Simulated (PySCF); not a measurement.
Compound: C7H4FN.
Cartesian coordinates in Å at the GFN2-xTB level; atoms count from 1:
```
atom  x, y, z in Å
N1     3.6433    0.6764    0.2966
C2     2.6822    0.0502    0.3148
C3     1.5326   -0.7558    0.3493
C4     0.2871   -0.3085    0.1002
C5    -0.9463   -1.0854    0.1191
C6    -1.9679   -0.2646   -0.1832
C7    -1.4653    1.0860   -0.4161
C8    -0.1342    1.0538   -0.2474
F9     0.7227    2.0708   -0.3641
H10    1.7039   -1.7965    0.5964
H11   -0.9863   -2.1341    0.3426
H12   -3.0073   -0.5265   -0.2520
H13   -2.0687    1.9345   -0.6738
```

Vertical excitations from PySCF (density fitting, frozen core in the response, grid level 2 and gas phase unless stated; continuum runs use non-equilibrium linear response for the excitations) on a GFN2-xTB geometry. Reference run:

```tsv
settings	S1, eV (f)	S2, eV (f)	S3, eV (f)	S4, eV (f)	S5, eV (f)	S6, eV (f)	T1, eV (Tamm–Dancoff)	mean α (au)
PBE0/def2-SVPD, full TDDFT, 6 singlets	2.47 (0.002)	4.80 (0.555)	5.08 (0.000)	5.72 (0.000)	6.20 (0.001)	6.21 (0.003)	1.62	89.8
```

**Question.** What do these settings give: (1) HCTH407/Sadlej pVTZ, full TDDFT, 3 singlets; (2) PBE0/3-21G, full TDDFT, 3 singlets?

**Answer.** 
```
                                   settings    S1, eV (f)    S2, eV (f)    S3, eV (f)  S4, eV (f)  S5, eV (f)  S6, eV (f)  T1, eV (Tamm–Dancoff)  mean α (au)
HCTH407/Sadlej pVTZ, full TDDFT, 3 singlets  2.07 (0.001)  4.48 (0.000)  4.50 (0.461)           –           –           –                      –         94.2
         PBE0/3-21G, full TDDFT, 3 singlets  2.55 (0.004)  5.08 (0.560)  5.30 (0.000)           –           –           –                      –         69.0
```

(1) S1 moves by -0.40 eV; functional and basis change together, so the shift can't be laid on one. (2) S1 moves by +0.08 eV. States are counted by energy in each run and needn't keep their character from row to row.

**Question.** Give the leading configurations of S1 (H = HOMO, L = LUMO) and the HOMO–LUMO gap of each run.

**Answer.** 
```csv
settings,S1 configurations (weight),S1 (eV),orbital gap (eV),S1 − gap (eV)
"PBE0/def2-SVPD, full TDDFT, 6 singlets",H→L 0.99,2.47,3.62,-1.15
"HCTH407/Sadlej pVTZ, full TDDFT, 3 singlets",H→L 0.99,2.07,1.77,+0.30
"PBE0/3-21G, full TDDFT, 3 singlets",H→L 0.99,2.55,3.66,-1.11
```

Cost: 3 timed runs behind this (inputs of 13 atoms) took 6.1 to 58 s of wall time each, on one thread of Arm Neoverse V2. Among them: TDDFT PBE0/3-21G, 6.1 s; TDDFT PBE0/def2-SVPD, 28 s. Each time covers all that its run computed. The hosts were shared, so the times are rough.
